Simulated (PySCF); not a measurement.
PBE against PBE0 for molecules with a metal or metalloid centre: dipole moment.

Values in D, from PySCF. Where two bases are given, the first is that of PBE. PBE0 is a level with its own limits.

| system | basis | PBE | PBE0 | PBE − PBE0 |
|---|---|---|---|---|
| Sn(H)(Vi)(OMe)2 singlet | def2-SVP | 1.45 | 1.60 | -0.15 |
| C[SiH2]C[CH2][Al]([OH])[OH] singlet | def2-SVP | 1.88 | 1.86 | 0.02 |
| Se(OH)(SeH) singlet | def2-TZVP | 0.87 | 0.89 | -0.02 |
| In(Me)(NHMe)2 singlet | def2-SVP | 1.76 | 2.07 | -0.31 |
| Be(iPr)(SiH3) singlet | def2-TZVP | 1.33 | 1.37 | -0.04 |
| Se(F)(SH) singlet | def2-TZVP | 1.95 | 2.07 | -0.12 |
| N[SiH2]CC[Si](O)(O)O singlet | def2-SVP | 1.32 | 1.44 | -0.12 |
| Cl[SiH2]N[SiH](Cl)Cl singlet | def2-TZVP | 1.37 | 1.45 | -0.09 |
| Sn(F)4 singlet | def2-TZVP | 0.01 | 0.02 | 0.00 |
| Co(Cp)(CO)2 singlet | def2-TZVP | 3.22 | 2.81 | 0.40 |
| In(H)(OH)2 singlet | def2-TZVP | 2.10 | 2.33 | -0.23 |
| Ge(H)(Cl)2(OH) singlet | def2-TZVP | 0.67 | 0.64 | 0.03 |
| Al(OH)(OMe)(SiH3) singlet | def2-TZVP | 2.11 | 2.17 | -0.06 |
| Al(OH)2(OtBu) singlet | def2-SVP | 0.31 | 0.30 | 0.01 |
| F[SiH2]N[SiH2]Cl singlet | def2-TZVP | 0.99 | 0.97 | 0.02 |
| Al(Et)(OH)2 singlet | def2-TZVP | 1.61 | 1.69 | -0.08 |
| Ga(Et)2(Vi) singlet | def2-SVP | 0.18 | 0.18 | 0.00 |
| Si(CCH)3(OH) singlet | def2-TZVP | 1.29 | 1.39 | -0.10 |
| Ga(Me)(OH)2(MeCN) singlet | def2-TZVP | 5.46 | 5.59 | -0.13 |
| Si(GeH3)3(H) singlet | def2-TZVP | 0.12 | 0.14 | -0.01 |
| Ga(Me)2(SeH) singlet | def2-TZVP | 1.78 | 1.90 | -0.12 |
| [CH3][Ge]([CH3])([CH3])[Si](Cl)(Cl)Cl singlet | def2-SVP | 2.32 | 2.46 | -0.14 |
| Si(Br)4 singlet | def2-TZVP | 0.00 | 0.00 | 0.00 |
| Al(Cl)(OH)(SiH3) singlet | def2-TZVP | 0.72 | 0.69 | 0.03 |

The mean difference from PBE0 is -0.05 D (median -0.05) and the mean absolute one 0.09 D (median 0.07); PBE lies above in 6 and below in 18 of 24 cases. It is closest for Si(Br)4 singlet (0.00), Sn(F)4 singlet (0.00), Ga(Et)2(Vi) singlet (0.00) and furthest off for Co(Cp)(CO)2 singlet (0.40), In(Me)(NHMe)2 singlet (-0.31), In(H)(OH)2 singlet (-0.23).
